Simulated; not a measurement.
Species: Lr92+. Configuration: [Ne] 3s1. Calculated with a radial shooting solver on a logarithmic mesh with Libxc functionals: Dirac Kohn-Sham, LB94 model potential, spin-unpolarised, spherical densities, finite nucleus; Fermi nuclear charge, rms radius 5.95 fm (estimated from 0.836 A^(1/3) + 0.57 fm).

Unscreened Slater integrals over Kohn-Sham orbitals (cm^-1). Large and small components are both included.

integral,value
"F0(3s1/2,3s1/2)",1723700
"F0(3s1/2,2p3/2)",2225500
"G1(3s1/2,2p3/2)",240720
"F0(3s1/2,2p1/2)",2355600
"G1(3s1/2,2p1/2)",243430
"F0(3s1/2,2s1/2)",2258500
"G0(3s1/2,2s1/2)",245780
"F0(2p3/2,2p3/2)",4142200
"F2(2p3/2,2p3/2)",1963200
"F0(2p3/2,2p1/2)",4655500
"G2(2p3/2,2p1/2)",1800700
"F0(2p3/2,2s1/2)",4185500
"G1(2p3/2,2s1/2)",2374800
"F0(2p1/2,2p1/2)",5518300
"F0(2p1/2,2s1/2)",4759100
"G1(2p1/2,2s1/2)",2229800
"F0(2s1/2,2s1/2)",4321300

The run behind this took 0.06 s on one thread (processor not recorded).
